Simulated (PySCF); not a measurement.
**Ds⁸¹⁺: ionisation energy**

Ds⁸¹⁺ [Ar] 3d10 4s1 (2S) → Ds⁸²⁺ [Ar] 3d10 (1S), as a difference of total energies. Calculation: PySCF 2.14, in an uncontracted even-tempered set (17 s from 17 bohr⁻², ratio 2.5; 14 p from 22 bohr⁻², ratio 2.5; 7 d from 38 bohr⁻², ratio 2.5; 4 f from 94 bohr⁻², ratio 2.7; 4 g from 140 bohr⁻², ratio 2.7); scalar relativity by spin-free X2C-1e. Correlated levels: outer shells: [Ne] frozen; virtual orbitals above 40 to 60 times the deepest correlated orbital energy dropped. The calculations carry no spin-orbit coupling.

```
                method  ionisation energy (eV)
                   UHF                  7746.5
                   LDA                  7759.3
                   PBE                  7763.1
                  PBE0                  7759.1
                r2SCAN                  7752.2
                 M06-L                  7746.5
             BHandHLYP                  7755.7
    MP2 (outer shells)                  7748.3
SCS-MP2 (outer shells)                  7747.9
```

Breit and QED terms and the two-electron picture change are absent.

For comparison: 7750 ± 160 eV (theoretical estimate listed by NIST; NIST Atomic Spectra Database, ionization energies).
